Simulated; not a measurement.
All-electron atom: Cr3+ in [Ar] 3d3.

Method: non-relativistic Kohn-Sham, LDA (Slater exchange, Perdew-Wang correlation), spin-polarised, spherical densities, point nucleus; open shells are filled with parallel spins first; computed with a radial shooting solver on a logarithmic mesh with Libxc functionals.

Energy parts (eV):
total: -28302.478
kinetic: 28267.372
electron-nucleus: -66493.160
Hartree: 11153.726
exchange-correlation: -1230.417

Orbitals (lengths in bohr, moments of r in powers of bohr; <r^-3> diverges for s and p1/2):
| orbital | occ. | eigenvalue (eV) | <r^-3> | <r^4> | <r^2> |
|---|---|---|---|---|---|
| 1s up | 1 | -5859.514 | - | 0.00007858 | 0.005547 |
| 1s down | 1 | -5859.512 | - | 0.00007858 | 0.005546 |
| 2s up | 1 | -697.2557 | - | 0.01896 | 0.1041 |
| 2s down | 1 | -695.7500 | - | 0.01884 | 0.1038 |
| 2p up | 3 | -599.3856 | 349.6 | 0.01447 | 0.08418 |
| 2p down | 3 | -598.2310 | 350.6 | 0.01434 | 0.08386 |
| 3s up | 1 | -112.2268 | - | 1.369 | 0.9248 |
| 3s down | 1 | -108.8954 | - | 1.394 | 0.9315 |
| 3p up | 3 | -84.7428 | 44.22 | 1.832 | 1.036 |
| 3p down | 3 | -81.4835 | 43.63 | 1.887 | 1.048 |
| 3d up | 3 | -40.8355 | 4.062 | 4.690 | 1.480 |
| 3d down | 0 | -37.7513 | 3.942 | 5.329 | 1.560 |
| 4s up | 0 | -29.1928 | - | 61.03 | 6.435 |
| 4s down | 0 | -27.8954 | - | 67.71 | 6.765 |
| 4p up | 0 | -22.8264 | 6.239 | 102.0 | 8.251 |
| 4p down | 0 | -21.8008 | 5.707 | 115.8 | 8.782 |
| 4d up | 0 | -13.9101 | 0.5611 | 347.3 | 15.01 |
| 4d down | 0 | -13.3573 | 0.5174 | 407.8 | 16.32 |
| 4f up | 0 | -8.5866 | 0.02211 | 1230 | 28.00 |
| 4f down | 0 | -8.3993 | 0.01888 | 1399 | 30.10 |

The highest occupied level is 3d up at -40.835 eV. The spin density at the nucleus is -0.606 e/bohr^3 (1s -0.035, 2s -1.103, 3s 0.532), a Fermi contact field of -31.8 T. Virial ratio -V/T = 2.00124.

The calculation behind this took 0.14 s of wall time on one thread (processor not recorded).
